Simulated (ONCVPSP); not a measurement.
# Cutoff test, Hf, ONCV

Hf (Z = 72), optimised norm-conserving Vanderbilt (ONCV), made with ONCVPSP 4.0.1 (LDA (Perdew-Zunger), scalar-relativistic). Core [Kr] 4d10 4f14, reference 5s2 5p6 5d2 6s2. Waves: 5s+6s: rc 1.65 bohr, ncon 3, nbas 7, qcut 7.6 1/bohr, 2 projectors; 5p: rc 2.20 bohr, ncon 4, nbas 7, qcut 5.4 1/bohr, 2 projectors, debl 3.4 Ha; 5d: rc 3.15 bohr, ncon 5, nbas 9, qcut 4.2 1/bohr, 2 projectors, debl 2 Ha. Local part: polynomial inside 1.40 bohr (lpopt 5, dvloc0 3 Ha). Core correction: polynomial model core, fcfact 0.55.

Problem. For each optimised wave give the share of its norm inside rc, the residual kinetic energy above qcut (Ha) and the cutoffs (Ha) for errors of 10, 1, 0.1 and 0.01 mHa per electron.

Solution.

| wave | norm inside rc | residual KE | 10 mHa | 1 mHa | 0.1 mHa | 0.01 mHa |
| --- | --- | --- | --- | --- | --- | --- |
| 5s | 0.907 | 1.6e-06 | 15.6 | 20.2 | 23.6 | 26.5 |
| 6s | 0.045 | 6.2e-07 | 12.0 | 17.9 | 22.2 | 25.5 |
| 5p | 0.947 | 3.2e-06 | 8.0 | 10.4 | 12.2 | 13.9 |
| p projector 2 | 0.134 | 3.0e-05 | 7.5 | 9.8 | 11.7 | 33.3 |
| 5d | 0.765 | 1.4e-04 | 6.0 | 7.5 | 10.0 | 27.1 |
| d projector 2 | 0.225 | 3.0e-03 | 7.8 | 12.1 | 33.3 | 38.2 |

The occupied waves need 20 Ha and 24 Ha for 1 and 0.1 mHa. 1 of 4 tests not solved or not reliable.

Run time: the ONCVPSP run behind this took 4.6 s of wall time on one thread (processor not recorded).
